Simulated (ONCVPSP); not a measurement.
Pseudopotential generation for Gd: ONCV, PW91, scalar-relativistic.

```
Element                 : Gd (Z = 64)
Generator               : ONCVPSP 4.0.1
Type                    : optimised norm-conserving Vanderbilt (ONCV)
Functional              : PW91
Relativity              : scalar-relativistic
Frozen core             : [Kr] 4d10
Valence charge          : 18
Reference configuration : 4f8 5s2 5p6 6s2
Partial waves           : 5s+6s: rc 2.05 bohr, ncon 3, nbas 8, qcut 4.9 1/bohr, 2 projectors; 5p: rc 2.30 bohr, ncon 4, nbas 7, qcut 4.8 1/bohr, 2 projectors, debl 3.2 Ha; d scattering state at 0.03 Ha: rc 1.95 bohr, ncon 5, nbas 9, qcut 5.1 1/bohr, 2 projectors, debl 0.5 Ha; 4f: rc 1.30 bohr, ncon 5, nbas 10, qcut 13.4 1/bohr, 3 projectors, debl 1.1 Ha
Local potential         : polynomial inside 1.00 bohr (lpopt 5, dvloc0 -1 Ha)
Core correction         : none
```

All-electron outer shells of the reference configuration (PW91, scalar-relativistic, ld1.x):

```csv
shell,level (eV),outermost node (bohr),outermost maximum (bohr)
5s,-46.12,0.66,1.21
5p,-24.35,0.70,1.37
6s,-3.70,1.63,3.55
4f,-2.96,–,0.57
```

(1) Is a potential produced?

Answers

(1) No. ONCVPSP 4.0.1 stopped with "sratom123: lschfb convergence ERROR n,l,iter= 4 3 4": the all-electron bound-state solver failed for one shell.

Run time: the ONCVPSP run behind this lasted 0.07 s of wall time on one thread (processor not recorded).
